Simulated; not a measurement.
Two isomers of C3H5FSi: A = `C#CC(F)[SiH3]`, B = `FC1C=C[SiH2]1`.

Gas-phase electronic energies from the program, PBE0-D4/def2-TZVP geometries. CCSD(T)/CBS is the MP2 limit (def2-TZVPP, def2-QZVPP) plus CCSD(T) − MP2 in def2-TZVPP, frozen cores. DFT in def2-TZVPP. B3LYP here is the variant with VWN-RPA as its local correlation; programs differ in this.

(1) Which is lower in electronic energy at CCSD(T)/CBS, and by how much? (Best estimate.)

(2) Give E(B) − E(A) in kJ/mol with PBE-D4, HF/def2-TZVPP, PBE0-D4, ωB97M-V, B2PLYP, B3LYP, r2SCAN-D4. (An estimate is asked.)

Largest T1 diagnostic: 0.013.

Results:

(1) The calculation gave: B, by 91.3 kJ/mol.

(2) Computed: PBE-D4 -102.2, HF/def2-TZVPP -76.7, PBE0-D4 -110.3, ωB97M-V -96.5, B2PLYP -81.5, B3LYP -81.3, r2SCAN-D4 -98.2. None reverses the order clearly.

In def2-TZVPP, CCSD(T) changes the Hartree–Fock value by −11.9 kJ/mol (the triples alone add −1.0 kJ/mol) and MP2 changes it by −9.7 kJ/mol. From PBE to PBE0 (25 % exact exchange), in def2-TZVPP and without D4, E(B) − E(A) moves by −8.4 kJ/mol.

Wall times of runs on species here (10 atoms): PBE-D4/def2-TZVPP single point (2 runs), 2.1 s each; B97M-V/def2-TZVPP single point, 7.5 s; MP2/def2-QZVPP single point (2 runs), 17 to 21 s each; PBE0-D4/def2-TZVP vibrational analysis, 1.9 min. They ran on 4 threads of Arm Neoverse V1. The hosts were shared, and the program was a development build.
